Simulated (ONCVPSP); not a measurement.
## Pseudopotential generation for plutonium: ONCV, PW91, scalar-relativistic.

ONCVPSP 4.0.1 was run on this input:

```
# ATOM AND REFERENCE CONFIGURATION
# atsym  z   nc   nv     iexc    psfile
  Pu 94.00   13    5  -109134      upf
#
#   n    l    f
    1    0    2.00
    2    0    2.00
    2    1    6.00
    3    0    2.00
    3    1    6.00
    3    2   10.00
    4    0    2.00
    4    1    6.00
    4    2   10.00
    4    3   14.00
    5    0    2.00
    5    1    6.00
    5    2   10.00
    5    3    6.00
    6    0    2.00
    6    1    6.00
    6    2    0.50
    7    0    1.50
#
# PSEUDOPOTENTIAL AND OPTIMIZATION
# lmax
    3
#
#   l,   rc,      ep,       ncon, nbas, qcut
    0    2.15    0.00    4    7    5.50
    1    2.45    0.00    4    7    5.80
    2    3.80    0.00    4    9    4.80
    3    1.50    0.00    4    9   13.00
#
# LOCAL POTENTIAL
# lloc, lpopt,  rc(5),   dvloc0
    3    5    1.50    0.00
#
# VANDERBILT-KLEINMAN-BYLANDER PROJECTORs
# l, nproj, debl
    0    2    0.40
    1    2    3.40
    2    1    0.60
    3    0    3.60
#
# MODEL CORE CHARGE
# icmod, fcfact, rcfact
    2    0.50    0.75
#
# LOG DERIVATIVE ANALYSIS
# epsh1, epsh2, depsh
   -3.00    5.00    0.02
#
# OUTPUT GRID
# rlmax, drl
    6.00    0.01
#
# TEST CONFIGURATIONS
# ncnf
    4
# nvcnf
#   n    l    f
    5
    5    3    6.00
    6    0    2.00
    6    1    6.00
    6    2    0.00
    7    0    2.00
#
    5
    5    3    6.00
    6    0    2.00
    6    1    6.00
    6    2    0.00
    7    0    1.00
#
    5
    5    3    6.00
    6    0    2.00
    6    1    6.00
    6    2    0.00
    7    0    0.00
#
    5
    5    3    6.00
    6    0    2.00
    6    1    5.00
    6    2    0.00
    7    0    2.00
#
```

Command:

```bash
oncvpsp.x < Pu.dat > Pu.out
```

Resulting log (shortened: citation, most of the input echo, consistency checks and plot data are left out):

```
ONCVPSP  (Optimized Norm-Conservinng Vanderbilt PSeudopotential)
scalar-relativistic version 4.0.1

#   n    l    f        energy (Ha)
    1    0    2.00    -4.4988073E+03
    2    0    2.00    -8.4805678E+02
    2    1    6.00    -6.9846098E+02
    3    0    2.00    -2.1555108E+02
    3    1    6.00    -1.7427508E+02
    3    2   10.00    -1.3981649E+02
    4    0    2.00    -5.5565832E+01
    4    1    6.00    -4.2105229E+01
    4    2   10.00    -2.9021231E+01
    4    3   14.00    -1.5301196E+01
    5    0    2.00    -1.2393336E+01
    5    1    6.00    -8.1888370E+00
    5    2   10.00    -3.8869823E+00
    5    3    6.00    -6.4515002E-02
    6    0    2.00    -1.7929165E+00
    6    1    6.00    -8.1447501E-01
    6    2    0.50    -4.5304986E-02
    7    0    1.50    -1.3949160E-01

Reference configufation results
  iterations    37
  all-electron total energy (Ha)   -2.95733346D+04

Begin loop to  construct optimized pseudo wave functions
and semi-local pseudopoentials for all angular momenta

Calculating optimized projector #   1

 for l=   0

    Fraction of norm inside rc  0.935932
    Optimizing pswf for qcut=   5.50 a_B^-1,  ecut=  15.14 Ha
    Residual kinetic energy error=  1.05D-05 Ha

    Energy error per electron        Cutoff
         Ha          eV             Ha
         0.01000     0.27211        8.79
         0.00100     0.02721       11.36
         0.00010     0.00272       13.38
         0.00001     0.00027       15.48

Calculating optimized projector #   2

 for l=   0

    Fraction of norm inside rc  0.052257
    Optimizing pswf for qcut=   5.50 a_B^-1,  ecut=  15.14 Ha
    Residual kinetic energy error=  9.41D-06 Ha

    Energy error per electron        Cutoff
         Ha          eV             Ha
         0.01000     0.27211        6.74
         0.00100     0.02721       10.45
         0.00010     0.00272       12.97
         0.00001     0.00027       15.08

   Wellstate for l =  1  n =  9
     eigenvalue =   2.5855
     asymptotic potential =   3.0855
     half-point radius =  4.6450

Calculating optimized projector #   1

 for l=   1

    Fraction of norm inside rc  0.867947
    Optimizing pswf for qcut=   5.79 a_B^-1,  ecut=  16.78 Ha
    Residual kinetic energy error=  4.12D-07 Ha

    Energy error per electron        Cutoff
         Ha          eV             Ha
         0.01000     0.27211        4.21
         0.00100     0.02721       10.21
         0.00010     0.00272       12.68
         0.00001     0.00027       14.47

Calculating optimized projector #   2

 for l=   1

    Fraction of norm inside rc  0.149241
    Optimizing pswf for qcut=   5.79 a_B^-1,  ecut=  16.78 Ha
    Residual kinetic energy error=  2.62D-05 Ha

    Energy error per electron        Cutoff
         Ha          eV             Ha
         0.01000     0.27211        8.69
         0.00100     0.02721       12.91
         0.00010     0.00272       15.60
         0.00001     0.00027       22.66

Calculating optimized projector #   1

 for l=   2

    Fraction of norm inside rc  0.598059
    Optimizing pswf for qcut=   4.80 a_B^-1,  ecut=  11.50 Ha
    Residual kinetic energy error=  3.36D-10 Ha

    Energy error per electron        Cutoff
         Ha          eV             Ha
         0.01000     0.27211        3.37
         0.00100     0.02721        4.98
         0.00010     0.00272        6.39
         0.00001     0.00027        7.64

Calculating optimized projector #   1

 for l=   3

    Fraction of norm inside rc  0.642522
    Optimizing pswf for qcut=  13.00 a_B^-1,  ecut=  84.55 Ha
    Residual kinetic energy error=  3.87D-06 Ha

    Energy error per electron        Cutoff
         Ha          eV             Ha
         0.01000     0.27211       45.85
         0.00100     0.02721       56.11
         0.00010     0.00272       64.72
         0.00001     0.00027       73.18

Construct Vanderbilt / Kleinmman-Bylander projectors

B matrix Hermiticity error, ll=   0
   1   2    1.5909E-04

  Orthonormal projector coefficients  1.5370E+01  1.2218E+00

B matrix Hermiticity error, ll=   1
   1   2    3.2525E-04

  Orthonormal projector coefficients  1.2756E+01  1.0960E+00

Model core correction analysis
  based on d2Exc/dn_idn_j

d2excae - all-electron derivatives

   -1.395679D-02   -1.474672D-02   -1.177684D-02   -4.360416D-03
   -2.951302D-03
   -1.474655D-02   -2.158007D-02   -1.703304D-02   -3.464683D-03
   -1.274390D-03
   -1.177663D-02   -1.703299D-02   -1.899596D-02   -7.417782D-03
   -3.151702D-03
   -4.360026D-03   -3.464605D-03   -7.417552D-03   -1.652144D-02
   -1.899584D-02
   -2.950293D-03   -1.274168D-03   -3.150641D-03   -1.899053D-02
   -2.564137D-02

d2excps - pseudofunction derivatives with no core correction

   -2.639678D-02   -2.388758D-02   -1.632645D-02   -4.854283D-03
   -3.688595D-03
   -2.388766D-02   -2.557944D-02   -1.928413D-02   -4.050390D-03
   -1.622894D-03
   -1.632649D-02   -1.928415D-02   -1.973177D-02   -7.650445D-03
   -3.362234D-03
   -4.853914D-03   -4.050345D-03   -7.650227D-03   -1.652516D-02
   -1.903145D-02
   -3.687640D-03   -1.622582D-03   -3.361170D-03   -1.902613D-02
   -2.568021D-02

rms 2nd derivative error    3.963057E-03

amplitude prefactor, scale prefactor
   13.3555    1.1394

d2excps - pseudofunction derivatives with core correction

   -1.554769D-02   -1.616837D-02   -1.319822D-02   -4.665352D-03
   -3.027268D-03
   -1.616824D-02   -1.968977D-02   -1.664693D-02   -3.880174D-03
   -1.146302D-03
   -1.319803D-02   -1.664688D-02   -1.851691D-02   -7.573718D-03
   -3.160013D-03
   -4.664966D-03   -3.880107D-03   -7.573487D-03   -1.652127D-02
   -1.901738D-02
   -3.026258D-03   -1.146074D-03   -3.158948D-03   -1.901207D-02
   -2.563819D-02

rms 2nd derivative error    7.833296E-04

Pseudoatom total energy  -72.020997

Diagnostic tests using Vanderbilt-Kleinman-Bylander pseudopotentials
  1 or more projectors used as specified by nproj input data

   l    rcore       rmatch      e in        delta e   norm test  slope test

   0   2.1621336   2.2277807  -1.7929165   0.0000011   1.0001594   1.0001551
   0   2.1621336   2.2277807  -0.1394916   0.0000018   1.0000319   1.0000264

   1   2.4515464   2.5259807  -0.8144750   0.0000009   1.0001828   1.0001885
   1   2.4515464   2.5259807   2.5855250   0.0000291   1.0001652   1.0001652

   2   3.8167235   3.9326074  -0.0453050   0.0000000   1.0000002   1.0000010

   3   1.5010864   1.5466627  -0.0645150   0.0000087   1.0000062   0.9999826

 Testing for bound ghosts
   n   l    E NL Schr. Eq   E Basis Diag.   E Cutoff

       0                       -9.755790     40.73  WARNING - GHOST(-)
   1   0       -1.792915       -1.792872     40.73
   2   0       -0.139490       -0.105005     40.73

       1                       -1.416302     37.21  WARNING - GHOST(-)
   2   1       -0.814474       -0.814383     37.21

       2                       -1.041987     23.63  WARNING - GHOST(-)
   3   2       -0.045305       -0.044260     23.63

 Testing for highly-localized positive-energy ghosts
       l    <radius>/rc     E Basis Diag.   E Cutoff

Test configuration 0

   n   l     f        eae           eps        diff
   1   0  2.0000-4498.80733826
   2   0  2.0000 -848.05678156
   2   1  6.0000 -698.46097580
   3   0  2.0000 -215.55108269
   3   1  6.0000 -174.27508462
   3   2 10.0000 -139.81649276
   4   0  2.0000  -55.56583179
   4   1  6.0000  -42.10522905
   4   2 10.0000  -29.02123055
   4   3 14.0000  -15.30119639
   5   0  2.0000  -12.39333574
   5   1  6.0000   -8.18883701
   5   2 10.0000   -3.88698229
   5   3  6.0000   -0.06451500   -0.06450632    8.68D-06
   6   0  2.0000   -1.79291647   -1.79291534    1.14D-06
   6   1  6.0000   -0.81447501   -0.81447411    8.97D-07
   6   2  0.5000   -0.04530499   -0.04530498    7.41D-09
   7   0  1.5000   -0.13949160   -0.13948976    1.84D-06

    Total energies and differences
      AE_ref= -2.95733346D+04  AE_tst= -2.95733346D+04  dif=  0.00D+00
      PS_ref= -7.20209968D+01  PS_tst= -7.20209968D+01  dif=  0.00D+00
      PSP excitation error=  0.00D+00

Test configuration 1

   n   l     f        eae           eps        diff
   1   0  2.0000-4498.81535511
   2   0  2.0000 -848.06540583
   2   1  6.0000 -698.46960959
   3   0  2.0000 -215.55937501
   3   1  6.0000 -174.28337411
   3   2 10.0000 -139.82485397
   4   0  2.0000  -55.57413430
   4   1  6.0000  -42.11355126
   4   2 10.0000  -29.02957439
   4   3 14.0000  -15.30950240
   5   0  2.0000  -12.40182677
   5   1  6.0000   -8.19747304
   5   2 10.0000   -3.89601813
   5   3  6.0000   -0.07393208   -0.07370193    2.30D-04
   6   0  2.0000   -1.80340940   -1.80328285    1.27D-04
   6   1  6.0000   -0.82409666   -0.82440477   -3.08D-04
   7   0  2.0000   -0.14314011   -0.14315889   -1.88D-05

    Total energies and differences
      AE_ref= -2.95733346D+04  AE_tst= -2.95733814D+04  dif= -4.68D-02
      PS_ref= -7.20209968D+01  PS_tst= -7.20677917D+01  dif= -4.68D-02
      PSP excitation error=  4.49D-05

Test configuration 2

   n   l     f        eae           eps        diff
   1   0  2.0000-4499.04153573
   2   0  2.0000 -848.29047797
   2   1  6.0000 -698.69472572
   3   0  2.0000 -215.78343137
   3   1  6.0000 -174.50743003
   3   2 10.0000 -140.04894574
   4   0  2.0000  -55.79834719
   4   1  6.0000  -42.33778814
   4   2 10.0000  -29.25380115
   4   3 14.0000  -15.53362182
   5   0  2.0000  -12.62613861
   5   1  6.0000   -8.42203576
   5   2 10.0000   -4.12111985
   5   3  6.0000   -0.29995596   -0.29972875    2.27D-04
   6   0  2.0000   -2.03192728   -2.03161744    3.10D-04
   6   1  6.0000   -1.05291966   -1.05311581   -1.96D-04
   7   0  1.0000   -0.32915777   -0.32915560    2.17D-06

    Total energies and differences
      AE_ref= -2.95733346D+04  AE_tst= -2.95731473D+04  dif=  1.87D-01
      PS_ref= -7.20209968D+01  PS_tst= -7.18335164D+01  dif=  1.87D-01
      PSP excitation error= -1.36D-04

Test configuration 3

psatom: WARNING lschvkbb convergence error n,l,iter=   3   2   4
ea(ii),et,emin,emax -4.964571E-02 -5.461028E-02 -5.461028E-02 -5.461028E-02
run_config: WARNING for fully non-local PS atom, stg. 1
 WARNING no output for configuration 4

Test configuration 4

   n   l     f        eae           eps        diff
   1   0  2.0000-4499.19369471
   2   0  2.0000 -848.43620934
   2   1  6.0000 -698.84092901
   3   0  2.0000 -215.92338734
   3   1  6.0000 -174.64740693
   3   2 10.0000 -140.18905862
   4   0  2.0000  -55.93835498
   4   1  6.0000  -42.47787670
   4   2 10.0000  -29.39380570
   4   3 14.0000  -15.67310068
   5   0  2.0000  -12.76538621
   5   1  6.0000   -8.56218831
   5   2 10.0000   -4.26258767
   5   3  6.0000   -0.42950203   -0.42942584    7.62D-05
   6   0  2.0000   -2.16535658   -2.16553356   -1.77D-04
   6   1  5.0000   -1.16896719   -1.17066711   -1.70D-03
   7   0  2.0000   -0.37787048   -0.37777854    9.19D-05

    Total energies and differences
      AE_ref= -2.95733346D+04  AE_tst= -2.95723915D+04  dif=  9.43D-01
      PS_ref= -7.20209968D+01  PS_tst= -7.10753058D+01  dif=  9.46D-01
      PSP excitation error= -2.60D-03
```

Note: ghosts flagged at negative energy: s at -265.5 eV, p at -38.5 eV, d at -28.4 eV; no localised positive-energy state flagged. A true bound ghost makes a file unfit for plane-wave use.

The run took about 5.7 s on one core of a shared server CPU.
